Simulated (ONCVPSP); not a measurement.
Transferability test, ONCV potential for uranium

| Item | Value |
| --- | --- |
| Element | uranium |
| Generator | ONCVPSP 4.0.1 |
| Type | optimised norm-conserving Vanderbilt (ONCV) |
| Functional | PBE |
| Relativity | scalar-relativistic |
| Frozen core | [Xe] 4f14 5d10 |
| Valence charge | 14 |
| Reference configuration | 5f3 6s2 6p6 6d1 7s1 (charge +1) |
| Partial waves | 6s+7s: rc 2.25 bohr, ncon 4, nbas 9, qcut 4.6 1/bohr, 2 projectors; 6p: rc 1.95 bohr, ncon 5, nbas 9, qcut 4.8 1/bohr, 2 projectors, debl 1.5 Ha; 6d: rc 3.45 bohr, ncon 3, nbas 7, qcut 5.4 1/bohr, 2 projectors, debl 2.2 Ha; 5f: rc 1.35 bohr, ncon 5, nbas 8, qcut 7.8 1/bohr, 2 projectors, debl 1.3 Ha |
| Local potential | polynomial inside 1.35 bohr (lpopt 5, dvloc0 6 Ha) |
| Core correction | Teter function, fcfact 3.25, rcfact 1.45 |

Energies are relative to the spin-unpolarised reference configuration 5f3 6s2 6p6 6d1 7s1; without spin polarisation the order of configurations can differ from experiment. Not all tests gave a result: 1 of 4 tests not solved or not reliable.

```tsv
valence configuration	charge	ΔE all-electron (eV)	error AE − PS (meV)
5f3 6s2 6p6 6d1 7s2	0	-6.706	+3.0
5f3 6s2 6p6 6d1 7s0	+2	12.048	-7.7
5f3 6s2 6p6 6d0 7s0	+3	30.194	-21
```

Note: no bound ghost flagged; GHOST(+) flagged for s at 18.3 eV, p at 127.1 eV.

Timing: the ONCVPSP run behind this took 5 s on one thread (processor not recorded).
